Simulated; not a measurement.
The rutherfordium ion Rf+, configuration [Rn] 5f13 6d2 7s2 (not the ground configuration).

Method: Dirac Kohn-Sham, PBEsol, spin-unpolarised, spherical densities, finite nucleus; open shells fill j = l - 1/2 first; Fermi nuclear charge, rms radius 5.95 fm (estimated from 0.836 A^(1/3) + 0.57 fm); computed with a radial shooting solver on a logarithmic mesh with Libxc functionals.

Energy parts (hartree):
| part | energy |
|---|---|
| total | -38703.3291 |
| kinetic | 51335.3633 |
| electron-nucleus | -103539.9573 |
| Hartree | 14097.3603 |
| exchange-correlation | -596.0955 |

Orbitals (lengths in bohr, moments of r in powers of bohr; r(90%) holds 90 % of the orbital's charge):
orbital  occ.  eigenvalue (hartree)  r(90%)
1s1/2       2             -5772.845  0.0212
2s1/2       2             -1132.998  0.0741
2p1/2       2             -1099.679  0.0632
2p3/2       4             -835.5334  0.0792
3s1/2       2             -297.1705   0.180
3p1/2       2             -281.3431   0.172
3p3/2       4             -218.5740   0.202
3d3/2       4             -193.7058   0.179
3d5/2       6             -182.0420   0.187
4s1/2       2             -81.33476   0.375
4p1/2       2             -73.82306   0.374
4p3/2       4             -56.48184   0.429
4d3/2       4             -44.67557   0.429
4d5/2       6             -41.67460   0.445
4f5/2       6             -26.11794   0.433
4f7/2       8             -25.26503   0.440
5s1/2       2             -19.66166   0.741
5p1/2       2             -16.46385   0.765
5p3/2       4             -11.79931   0.882
5d3/2       4              -7.12312   0.973
5d5/2       6              -6.43949    1.01
5f5/2       6              -1.18068    1.41
5f7/2       7              -1.06667    1.46
6s1/2       2              -3.26627    1.61
6p1/2       2              -2.25293    1.78
6p3/2       4              -1.46377    2.17
6d3/2       2              -0.41611    3.42
6d5/2       0              -0.36848    3.68
7s1/2       2              -0.47943    4.25

The highest occupied level is 6d3/2 at -11.323 eV. The electron density at the nucleus is 1.716e+07 e/bohr^3.

Timing: the calculation behind this took 0.29 s on one thread (processor not recorded).
